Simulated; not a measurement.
`C[SiH](F)O[SiH2]O` + H₂ → `O[SiH2]O[SiH2]F` + CH₄  (hydrogenolysis of the Si–C bond)

Isolated molecules relaxed with PBE0-D4/def2-TZVP; ΔE leaves out vibrations. CCSD(T)/CBS adds triple-zeta CCSD(T) − MP2 to the extrapolated MP2 energy (def2 sets, frozen cores). This one scheme is used for every species. DFT in def2-TZVPP. B3LYP here is the variant with VWN-RPA as its local correlation; programs differ in this. One conformer a species, not always the lowest.

`C[SiH](F)O[SiH2]O`:

Z-matrix (Å, degrees):
```
C
Si 1 1.845
H 1 1.093 2 110.5
H 1 1.093 2 111.0 3 -120.0
H 1 1.093 2 110.4 3 119.7
F 2 1.604 1 108.2 3 -179.7
O 2 1.626 1 112.0 3 -61.3
H 2 1.479 1 113.7 3 61.5
Si 7 1.637 2 140.5 1 -73.7
O 9 1.639 7 111.5 2 4.8
H 9 1.477 7 109.0 2 121.1
H 9 1.483 7 107.3 2 -117.2
H 10 0.959 9 118.0 7 -69.5
```

H₂:

```xyz
2

H     0.269   -0.126    0.226
H    -0.269    0.126   -0.226
```

`O[SiH2]O[SiH2]F`:

Z-matrix (Å, degrees):
```
Si
O 1 1.636
O 1 1.635 2 111.3
H 1 1.482 2 106.5 3 -121.1
H 1 1.478 2 109.7 3 116.4
Si 2 1.618 1 148.5 3 -105.6
H 3 0.958 1 118.5 2 -72.4
F 6 1.593 2 109.0 1 -99.2
H 6 1.477 2 109.1 1 143.7
H 6 1.480 2 110.7 1 18.6
```

CH₄:

Z-matrix (Å, degrees):
```
C
H 1 1.090
H 1 1.090 2 109.5
H 1 1.090 2 109.5 3 -120.0
H 1 1.090 2 109.5 3 120.0
```

```csv
level,ΔE (kJ/mol),difference from CCSD(T)/CBS
PBE-D4,-6.4,4.3
r2SCAN-D4,-6.2,4.5
PBE0-D4,-9.0,1.7
B3LYP-D4,-11.8,-1.1
ωB97X-V,-10.9,-0.2
ωB97M-V,-8.1,2.6
B2PLYP,-18.4,-7.7
PBE,-13.7,-3.0
r2SCAN,-8.3,2.4
PBE0,-15.4,-4.7
B3LYP,-23.3,-12.6
HF/def2-TZVPP,-35.7,-25.0
MP2/def2-TZVPP,-9.4,1.3
SCS-MP2/def2-TZVPP,-16.2,-5.5
CCSD/def2-TZVPP,-17.0,-6.3
CCSD(T)/def2-TZVPP,-12.9,-2.2
HF/def2-QZVPP,-36.3,-25.6
MP2/def2-QZVPP,-8.4,2.3
SCS-MP2/def2-QZVPP,-15.1,-4.4
HF/CBS(def2),-36.4,-25.7
MP2/CBS(def2),-7.2,3.5
CCSD/CBS(def2),-14.8,-4.1
CCSD(T)/CBS,-10.7,0
```

Largest T1 diagnostic among the species: 0.012.

The D4 term adds +11.5 kJ/mol with B3LYP and +6.4 kJ/mol with PBE0; it sums over pairs of atoms, weighted by their polarisabilities, and B3LYP, whose exchange is more repulsive, gets the larger term. In def2-TZVPP, CCSD(T) changes the Hartree–Fock value by +22.8 kJ/mol (the triples alone add +4.1 kJ/mol) and MP2 changes it by +26.2 kJ/mol.

CCSD(T)/CBS has its own doubt, a few kJ/mol and more with outer-core shells, so smaller differences from it don't rank the levels.

Wall-clock times of runs on species here (2 to 13 atoms): B97M-V/def2-TZVPP single point (3 runs), 0.15 to 8 s each on 2 to 4 threads; wB97X-V/def2-TZVPP single point (4 runs), 0.15 to 7 s each on 2 to 4 threads, plus one NVIDIA H100 GPU for one of the runs; CCSD(T)/def2-QZVPP single point (2 runs), 0.15 to 4.8 s each on 2 threads; PBE0-D4/def2-TZVP relaxation (4 runs), 0.15 to 97 s each on 2 to 4 threads, plus one NVIDIA H100 GPU for one of the runs. They ran on AMD EPYC 7R13 or Arm Neoverse V1 (where recorded). Some hosts and some GPUs were shared, so the times are rough. The program was a development build.
